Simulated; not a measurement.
`F[SiH2]C1[SiH2][SiH2]1` and `BC1[SiH2][SiH2]1` differ in one atom or group.

PBE0-D4/def2-TZVP geometries, multiplicity 1. Each molecule was computed in one conformer, which needn't be the lowest. `F[SiH2]C1[SiH2][SiH2]1` holds a close contact that its SMILES doesn't draw: H···Si 1.63 Å.

| property | `F[SiH2]C1[SiH2][SiH2]1` |
| --- | --- |
| HOMO energy (B3LYP/def2-TZVPP) / eV | -6.43 |
| zero-point energy (PBE0-D4/def2-TZVP) / kJ/mol | 184.5 |
| HOMO–LUMO gap (ωB97M-V/def2-TZVPP) / eV | 9.12 |
| size of the dipole moment (PBE/def2-TZVPP) / D | 1.62 |
| size of the dipole moment (B3LYP/def2-TZVPP) / D | 1.65 |
| HOMO–LUMO gap (PBE0/def2-TZVPP) / eV | 5.25 |

Q: What does the change do to each property? (Estimate.)

A: The calculation gave: 
| property | `BC1[SiH2][SiH2]1` | shift |
| --- | --- | --- |
| HOMO energy (B3LYP/def2-TZVPP) / eV | -6.80 | -0.37 |
| zero-point energy (PBE0-D4/def2-TZVP) / kJ/mol | 186.2 | 1.7 |
| HOMO–LUMO gap (ωB97M-V/def2-TZVPP) / eV | 10.03 | 0.91 |
| size of the dipole moment (PBE/def2-TZVPP) / D | 1.50 | -0.12 |
| size of the dipole moment (B3LYP/def2-TZVPP) / D | 1.49 | -0.16 |
| HOMO–LUMO gap (PBE0/def2-TZVPP) / eV | 6.21 | 0.96 |

With PBE0 the HOMO falls by 0.38 eV and the LUMO rises by 0.58 eV, so the gap widens by about 0.96 eV. PBE moves the HOMO by -0.37 eV and ωB97M-V by -0.36 eV. The zero-point energy changes by 1.7 kJ/mol with -3 modes. Dipoles are sizes alone; their direction can turn.

Positive LUMOs are unbound, so they and the gaps depend on the basis.

B3LYP here is the variant with VWN-RPA as its local correlation; programs differ in this.

Wall-clock times of runs on species here (11 to 12 atoms): PBE0-D4/def2-TZVPP single point (2 runs), 3.7 to 4.5 s each; B97M-V/def2-TZVPP single point (2 runs), 8 to 15 s each; wB97M-V/def2-TZVPP single point (2 runs), 12 to 18 s each; PBE0-D4/def2-TZVP relaxation (2 runs), 33 to 51 s each; PBE0-D4/def2-TZVP vibrational analysis (2 runs), 2.8 to 3.1 min each. They ran on 2 to 4 threads of AMD EPYC 7B13 or Arm Neoverse V2. The hosts were shared with other jobs. The program was a development build.
